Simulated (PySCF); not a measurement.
## Where the electron goes

C4H12BN.
Structure used (PBE0-D3(BJ)/def2-SVP), in Å, numbered top down from 1:
```
atom  x, y, z in Å
B1     2.300   -0.851    0.407
N2     1.227   -0.046   -0.517
C3     0.007    0.377    0.172
C4    -0.936   -0.717    0.682
C5    -2.114    0.201    0.298
C6    -1.158    0.976   -0.632
H7     1.752   -1.896    0.738
H8     2.538   -0.112    1.357
H9     3.274   -1.034   -0.314
H10    0.982   -0.638   -1.313
H11    1.702    0.770   -0.908
H12    0.321    1.039    0.993
H13   -0.887   -1.609    0.038
H14   -0.821   -1.040    1.725
H15   -2.448    0.819    1.144
H16   -2.996   -0.267   -0.161
H17   -1.242    2.072   -0.686
H18   -1.183    0.571   -1.658
```

The calculation used PySCF 2.14.0, density-fitted response routines, TDDFT wB97X-D/def2-SVPD, vertical, gas phase, core orbitals frozen in the response.

Kohn–Sham orbitals with the atoms that hold most of them (Löwdin shares over 4%, at most four atoms):

```csv
orbital,ε (eV),atoms
LUMO+2,2.59,"H12 18%, H10 11%, H15 10%, H17 10%"
LUMO+1,2.34,"C5 21%, H16 15%, H15 8%, C4 7%"
LUMO,1.80,"B1 21%, H11 13%, H10 13%, C6 11%"
HOMO,-9.54,"B1 41%, H7 24%, H9 21%, N2 6%"
HOMO-1,-9.55,"B1 41%, H8 28%, H9 12%, H7 8%"
HOMO-2,-10.97,"N2 17%, C6 16%, B1 13%, C3 13%"
HOMO-3,-11.35,"C4 18%, C3 18%, C5 16%, C6 15%"
```

Problem. How does S1 compare with the orbital gap of 11.34 eV?

Solution. S1 is at 7.20 eV (f = 0.033), 4.14 eV below the gap, made of HOMO→LUMO (56%), HOMO-1→LUMO (25%). 

Next come S2 at 7.29 eV (f 0.028), HOMO-1→LUMO (57%), HOMO→LUMO (27%); S3 at 8.30 eV (f 0.0008), HOMO→LUMO+2 (30%), HOMO-1→LUMO+2 (29%), HOMO→LUMO+1 (15%); S4 at 8.33 eV (f 0.0056), HOMO-1→LUMO+2 (37%), HOMO→LUMO+2 (22%), HOMO→LUMO+1 (12%); S5 at 8.40 eV (f 0.056), HOMO→LUMO+3 (41%), HOMO-1→LUMO+3 (16%), HOMO→LUMO+4 (16%).

Löwdin shares depend on the basis, the more so with diffuse functions.

One conformer stands for the species.

Cost: the TDDFT wB97X-D/def2-SVPD run behind this (18 atoms in its input) needed 1.8 min on one thread (processor not recorded).
